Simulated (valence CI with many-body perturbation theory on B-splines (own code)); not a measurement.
## Run record, Rn XVI

Method: valence CI with perturbative core correlation (CI+MBPT): three valence electrons over a frozen Dirac-Fock core [Xe] 4f14, radial functions for each j: 7 s, 7 p, 8 d, 6 f, 4 g, 1 h, with the one-electron correlation potential Σ1 (screened to all orders), the two-electron term Σ2, the three-electron term Σ3, Breit, model QED; selected single and double excitations, second order for the rest, scaled by the run's own slope (own B-spline code, finite nucleus).

Command, and the settings that its task file holds:

```sh
python run_cv.py task.json out
```

```
atom Rn  Z=86  mass_number=222  rms_radius_fm=5.6915
core [Xe] 4f14
valence 5d3
avg = 1
basis = M
beyond = 1
breit = 1
cap = 32000
capref = 2200
cscale = 1
de = 0.0
dress = 0
eps = 2e-08
extrap = 1
h = 0.27
hh = 1
l2 = 3
lcore = 6
maxit = 60
n2 = 5
natural = 1
nlev = 190
nno = [4, 4, 5, 4, 3, 1]
nroot = 40
nsp = [3, 3, 3, 2, 1, 0]
pt2 = 1
qed = 1
rpa = 1
s1 = 1
s2 = 1
s3 = 1
screen = 1
tol = 2e-05
whole = 1
```

(1) Roughly how long does this run take on one core of Intel(R) Xeon(R) Processor @ 2.30GHz, and how much memory?

Log. The first blocks belong to the next ion, which gives the ionisation energy. Fields: 2J, parity (1 odd), roots, reference size, generating configurations, candidates as configurations/state functions, variational space P, stored matrix elements, Davidson steps; e2 is the range of second-order energies in hartree. The first line gives the box (bohr), its intervals, the orbitals and the steps of their self-consistent field. Window is the range of levels sought, series limit the energy at which the first omitted orbital would enter, core excitation an estimate of the first excitation out of the core, left out the lowest levels not solved, and shifts from estimates the range by which levels moved from their first estimate, all in cm⁻¹.

```
rmax 11.8 intervals 62 orbitals 59 references ['5d3', '5d2 6s', '5d2 5f', '5d2 6p'] scf 5 t 2.0
2J=4 par=0 roots 2 ref 45 generators 3 cand 637/637 P 527/527 nnz 0 it 0
2J=4 par=0 roots 2 ref 45 generators 8 cand 155/155 P 621/621 nnz 0 it 0
   second order: generators 11 cand 61/61 e2 -0.00000 -0.00000
2J=0 par=0 roots 2 ref 17 generators 3 cand 203/203 P 216/216 nnz 0 it 0
2J=0 par=0 roots 2 ref 17 generators 7 cand 4/4 P 218/218 nnz 0 it 0
   second order: generators 16 cand 2/2 e2 -0.00000 -0.00000
reference levels 1380, estimated 313, window 994066 1/cm; series limit 1740941, core excitation 621291
2J=3 par=0 roots 10 ref 112 generators 16 cand 4847/11625 P 2430/5694 nnz 5.3e+06 it 5
2J=3 par=0 roots 10 ref 112 generators 37 cand 5108/12204 P 2964/6899 nnz 6.8e+06 it 5
   second order: generators 60 cand 8215/19671 e2 -0.00003 -0.00000
2J=5 par=0 roots 10 ref 131 generators 12 cand 3932/10897 P 2325/6397 nnz 7e+06 it 5
2J=5 par=0 roots 10 ref 131 generators 33 cand 6741/19122 P 2965/8086 nnz 9.7e+06 it 7
   second order: generators 65 cand 8861/25129 e2 -0.00002 -0.00000
2J=7 par=0 roots 7 ref 117 generators 10 cand 5642/15877 P 2277/6400 nnz 6.9e+06 it 5
2J=7 par=0 roots 7 ref 117 generators 25 cand 5414/15763 P 2745/7699 nnz 9.1e+06 it 7
   second order: generators 51 cand 8335/24707 e2 -0.00002 -0.00000
2J=9 par=0 roots 6 ref 93 generators 10 cand 3887/10433 P 2201/5833 nnz 5.7e+06 it 5
2J=9 par=0 roots 6 ref 93 generators 24 cand 3667/10219 P 2660/7017 nnz 7.4e+06 it 5
   second order: generators 49 cand 8011/23717 e2 -0.00003 -0.00001
2J=1 par=0 roots 6 ref 64 generators 11 cand 2950/4710 P 2380/3687 nnz 2e+06 it 4
2J=1 par=0 roots 6 ref 64 generators 29 cand 4566/7276 P 2883/4466 nnz 2.6e+06 it 5
   second order: generators 54 cand 7139/11335 e2 -0.00002 -0.00001
2J=11 par=0 roots 2 ref 57 generators 4 cand 1651/4160 P 1606/4175 nnz 2.9e+06 it 4
2J=11 par=0 roots 2 ref 57 generators 12 cand 4078/11049 P 2050/5315 nnz 4.4e+06 it 5
   second order: generators 27 cand 5960/16568 e2 -0.00002 -0.00001
2J=5 par=1 roots 28 ref 168 generators 20 cand 4455/11727 P 2194/6399 nnz 6.1e+06 it 8
2J=5 par=1 roots 28 ref 168 generators 58 cand 8171/22309 P 4599/13037 nnz 2e+07 it 9
   second order: generators 108 cand 9849/26400 e2 -0.00002 -0.00000
2J=7 par=1 roots 26 ref 149 generators 15 cand 5019/14083 P 2075/6400 nnz 6.3e+06 it 6
...
2J=11 par=1 roots 12 ref 61 generators 27 cand 4644/12886 P 3149/8220 nnz 9.8e+06 it 6
   second order: generators 62 cand 7177/20222 e2 -0.00002 -0.00000
2J=13 par=1 roots 6 ref 26 generators 6 cand 1752/4420 P 1834/4320 nnz 3.4e+06 it 4
2J=13 par=1 roots 6 ref 26 generators 21 cand 3954/9792 P 2103/4937 nnz 4.3e+06 it 6
   second order: generators 45 cand 6067/15454 e2 -0.00001 -0.00000
2J=15 par=1 roots 2 ref 9 generators 2 cand 428/966 P 896/1860 nnz 0 it 3
2J=15 par=1 roots 2 ref 9 generators 5 cand 1347/3303 P 1021/2142 nnz 0 it 4
   second order: generators 15 cand 3424/8289 e2 -0.00001 -0.00001
left out: unestimated 1434144, estimated 1150800, shifts from estimates -21 to 24
operators 7.2
```

The Davidson iterations converged.

No measured levels were compared; by estimate terms of the open shell hold to 2 to 4 % of their energy, and close levels can change places. Excitations out of the core, of the other parity, are not computed and may begin above about 61.6 eV (a cautious bound); beyond it only levels of the ground parity were kept, without lifetimes.

```yaml
Valence_energy: -37.88241 hartree
Ionisation_energy: "318.31 eV (NIST: 317 ± 3 eV (theoretical))"
Reference_configurations_for_the_orbitals: 5d3, 5d2 6s, 5d2 5f, 5d2 6p
Radial_orbitals: 59
Box_radius: 11.78 bohr
Largest_variational_space: 13037
Lowest_levels: (5d3/2^3) J=3/2 0.0, (5d3/2^2 5d5/2) J=5/2 [a] 36004, (5d3/2^2 5d5/2) J=3/2 46070, (5d3/2^2 5d5/2) J=7/2 49497, (5d3/2^2 5d5/2) J=9/2 52103, (5d3/2^2 5d5/2) J=1/2 52827, (5d3/2^2 5d5/2) J=5/2 [b] 79251, (5d3/2 5d5/2^2) J=7/2 [a] 86789, (5d3/2 5d5/2^2) J=9/2 91978, (5d3/2 5d5/2^2) J=3/2 [a] 98904, (5d3/2 5d5/2^2) J=1/2 102570, (5d3/2 5d5/2^2) J=11/2 106450, (5d3/2 5d5/2^2) J=5/2 [a] 108560, (5d3/2 5d5/2^2) J=5/2 [b] 115520 cm⁻¹
```

Levels are named by their leading jj configuration (3d3/2^4 stands for four electrons in 3d with j = 3/2), which in mixed levels can hold well under half, so a name can repeat and another be missing. Letters in brackets count levels of one name in rising energy.

Results:

(1) 93 s on 1 thread of Intel(R) Xeon(R) Processor @ 2.30GHz, with other jobs on the host, peak memory 0.69 GiB.
